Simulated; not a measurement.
Reactions of CH6ClPSi, SMILES `P[SiH2]CCl`.

Isolated molecules relaxed with PBE0-D4/def2-TZVP; ΔE leaves out vibrations. CCSD(T)/CBS is the MP2 limit (def2-TZVPP, def2-QZVPP) plus CCSD(T) − MP2 in def2-TZVPP, frozen cores. This one scheme is used for every species, atoms too. Open shells (•) are unrestricted, without spin–orbit coupling. Spin–orbit coupling would lower the free atoms: a little for C, Cl, Si. For Se outer-core shells are correlated without core-valence functions, so the limit isn't a true one: a few kJ/mol of doubt a bond, and 10 to 20 or more in all where bonds break to atoms. Scalar relativity is left out up to krypton. Each species was taken in one conformer, which may not be the lowest.

Task: Order these by ΔE at CCSD(T)/CBS, lowest first. (An estimate is asked.)
A. `P[SiH2]CCl` + H₂ → `[SiH3]P` + `CCl`
B. `P[SiH2]CCl` → C• + Cl• + 6 H• + P• + Si•
C. `P[SiH2]CCl` + H₂Se → `P[SiH2][SeH]` + `CCl`
D. `P[SiH2]CCl` + `C[Si](C)(Cl)Cl` → `C[Si](C)(P)Cl` + `ClC[SiH2]Cl`
E. `P[SiH2]CCl` + `CCCCF` → `F[SiH2]P` + `CCCCCCl`
F. `P[SiH2]CCl` + `CO[SiH2][SiH3]` → `CO[SiH2]P` + `[SiH3][SiH2]CCl`
G. `P[SiH2]CCl` + H₂ → `C[SiH2]P` + HCl

Result: E (-1.91 eV), G (-0.97 eV), C (-0.74 eV), A (-0.26 eV), F (-0.04 eV), D (+0.08 eV), B (+31.97 eV).

Largest T1 diagnostic: 0.013, for `[SiH3]P`.

Wall times of runs on species here (2 to 17 atoms): PBE0-D4/def2-TZVPP single point (17 runs), 0.05 to 7.5 s each on 2 to 4 threads, plus one NVIDIA H100 GPU for one of the runs; PBE0-D4/def2-TZVP vibrational analysis (14 runs), 0.15 s to 4 min each on 2 to 4 threads. They ran on various AMD EPYC, Arm Neoverse and Intel Xeon processors (where recorded). Some hosts and some GPUs were shared, and the program was a development build.
